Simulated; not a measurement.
`C[Si](N)([SiH3])Cl` → `[CH2]` (triplet) + `N[SiH]([SiH3])Cl`  (formal loss of a carbene)

Program: an electronic-structure code. Geometries: PBE0-D4/def2-TZVP. ΔE: electronic, gas phase. CCSD(T)/CBS is the MP2 limit (def2-TZVPP, def2-QZVPP) plus CCSD(T) − MP2 in def2-TZVPP, frozen cores. This one scheme is used for every species. DFT in def2-TZVPP. Triplets are unrestricted, without spin–orbit coupling. One conformer a species, not always the lowest.

```json
{"level": "PBE0-D4", "ΔE (kJ/mol)": "485.0"}
{"level": "r2SCAN0-D4", "ΔE (kJ/mol)": "462.4"}
{"level": "BHLYP-D4", "ΔE (kJ/mol)": "467.7"}
{"level": "r2SCAN", "ΔE (kJ/mol)": "464.1"}
{"level": "r2SCAN0", "ΔE (kJ/mol)": "459.5"}
{"level": "RPA@PBE/def2-TZVPP", "ΔE (kJ/mol)": "463.8"}
{"level": "HF/def2-SVP", "ΔE (kJ/mol)": "335.5"}
{"level": "HF/def2-TZVPP", "ΔE (kJ/mol)": "331.7"}
```

Problem. What does CCSD(T)/CBS give? (An estimate is asked.)

Solution. The program gave: +486.7 kJ/mol. The listed levels differ from it by -1.7, -24.3, -19.0, -22.6, -27.2, -22.9, -151.2, -155.0 kJ/mol.

Largest T1 diagnostic among the species: 0.011.

From BLYP to BHLYP (50 % exact exchange), in def2-TZVPP and without D4, ΔE moves by −4.0 kJ/mol. Leaving LDA and LC-ωPBE aside and taking each functional with its dispersion term where it has one, the values, not all of them listed here, spread over 33.2 kJ/mol, from r2SCAN0-D4 to ωB97X-V. LDA lies +73.7 kJ/mol from PBE without D4. At CCSD(T), def2-SVP lies −27.8 kJ/mol from the extrapolated value and def2-TZVPP −12.3 kJ/mol.

CCSD(T)/CBS has its own doubt, a few kJ/mol and more with outer-core shells, so smaller differences from it don't rank the levels.

Wall-clock times of runs on species here (3 to 13 atoms): LC-wPBE/def2-TZVPP single point (2 runs), 0.55 to 2.7 s each; CCSD(T)/def2-SVP single point (3 runs), 0.46 to 4.6 s each; MP2/def2-QZVPP single point (2 runs), 23 to 33 s each; PBE0-D4/def2-TZVP vibrational analysis (3 runs), 1.9 s to 3.4 min each. They ran on 2 to 4 threads of AMD EPYC 7R13 or Intel Xeon Platinum 8488C (where recorded). Some hosts were shared with other jobs. The program was a development build.
